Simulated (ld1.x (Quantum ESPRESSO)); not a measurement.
Pseudopotential generation for protactinium: RRKJ, BLYP, fully relativistic.

Input for ld1.x (Quantum ESPRESSO) 7.5:

```
&input
   title='Pa', zed=91., rel=2, dft='BLYP', iswitch=3,
   config='[Rn] 5f2 6d1 7s2 7p0', rel_dist='average',
   nld=7, rlderiv=4.55, eminld=-2.0, emaxld=5.0, deld=0.02
 /
 &inputp
   pseudotype=2, tm=.false., rho0=0.01, lloc=2,
   nlcc=.false.,
   file_pseudopw='Pa.UPF', file_wfcaegen='ae.wfc', file_wfcncgen='nc.wfc', file_beta='beta', file_chi='chi'
 /
4
7S  1  0   2.00   0.00  3.00  3.00  0.0
7P  2  1   0.00   0.00  4.20  4.20  0.0
5F  4  3   2.00   0.00  1.85  1.85  0.0
6D  3  2   1.00   0.00  2.40  2.40  0.0
 &test
   configts(1)='5f2 6d1 7s2 7p0'
 /
```

Command:

```bash
ld1.x < Pa.in > Pa.out
```

The program printed (shortened: banner, matrices, multipoles, cross overlaps and the repeated all-electron block are left out):

```
[... start of the log left out ...]
     s(6D/6D) =  1.000000  <r> =   3.4611  <r2> =   14.4531  r(max) =   2.5578
     s(7S/7S) =  1.000000  <r> =   4.1467  <r2> =   19.4724  r(max) =   3.5400
     s(7P/7P) =  1.000000  <r> =   5.5943  <r2> =   36.1033  r(max) =   4.5455
     s(7P/7P) =  1.000000  <r> =   6.6427  <r2> =   51.0965  r(max) =   5.3476

     ------------------------ End of All-electron run ------------------------

     --------------------- Generating NC pseudopotential ---------------------

      Generating local pot.: lloc=2, j= 1.50, matching radius rcloc =   2.4000

      Generating local pot.: lloc=2, j= 2.50, matching radius rcloc =   2.4000

     Fully relativistic calculation: |psi|^2

     Wfc 7S LC norm =  0.99996489 SC norm =  0.00003430 missing  0.00000082

     Wfc 7P LC norm =  0.99998194 SC norm =  0.00001798 missing  0.00000007

     Wfc 7P LC norm =  0.99998736 SC norm =  0.00001115 missing  0.00000149

     Wfc 5F LC norm =  0.99974106 SC norm =  0.00025894 missing  0.00000000

     Wfc 5F LC norm =  0.99975592 SC norm =  0.00024396 missing  0.00000013
     Message from routine compute phi:
     negative determinant

      ld=   0.331719 f2ae -0.392996 faenor  0.191260
           0        1292        1291   100.90106612750247

 %%%%%%%%%%%%%%%%%%%%%%%%%%%%%%%%%%%%%%%%%%%%%%%%%%%%%%%%%%%%%%%%%%%%%%%%%%%%%%
     Error in routine compute_chi (1):
     n is too large
 %%%%%%%%%%%%%%%%%%%%%%%%%%%%%%%%%%%%%%%%%%%%%%%%%%%%%%%%%%%%%%%%%%%%%%%%%%%%%%

     stopping ...
```

The run stopped because the Bessel-function wave could not be built (negative determinant in compute_phi), and the routine for χ then failed on it.

The run took about 0.22 s on one core of a shared server CPU.
